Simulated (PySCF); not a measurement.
Numbering as in the mapped SMILES `[CH3:1][CH:2]([CH3:3])[S:4][AlH2:5]`. Each H is labelled by its parent atom.

Geometry: PBE0-D3(BJ)/def2-SVP; GIAO shifts from PySCF 2.14, gas phase, non-relativistic, averaged over equivalent atoms.

At B97-2/pcSseg-1 (144 basis functions, 13 s wall time on 1 thread of an Arm Neoverse V1, shared host):
```csv
atoms,δ (ppm)
C2,43.6
C1/C3,30.4
S4,58.3
Al5,174.9
H(Al5),5.01
H(C2),3.16
H(C1)/H(C3),1.40
```

References, each an isolated molecule treated in the same way: TMS for ¹³C (183.69 ppm), ¹H (31.38 ppm); CS2 for ³³S (499.83 ppm); ²⁷Al (495.78 ppm) against AlH4-.

What do these become at BP86/pcSseg-1?

## Answers


```csv
atoms,δ at BP86/pcSseg-1,change
C2,48.1,+4.5
C1/C3,31.6,+1.2
S4,117.0,+58.7
Al5,195.0,+20.1
H(Al5),5.38,+0.37
H(C2),3.43,+0.27
H(C1)/H(C3),1.43,+0.03
```

Scale: TMS for ¹³C (σ = 179.74 ppm), ¹H (σ = 31.27 ppm); CS2 for ³³S (σ = 490.12 ppm); AlH4- for ²⁷Al (σ = 481.77 ppm) (reference shieldings calculated alike).

The largest change is at S4 (sulfur bonded to C, Al). Cost: 144 basis functions, 18 s wall time on 1 thread of an Arm Neoverse V1, shared host.
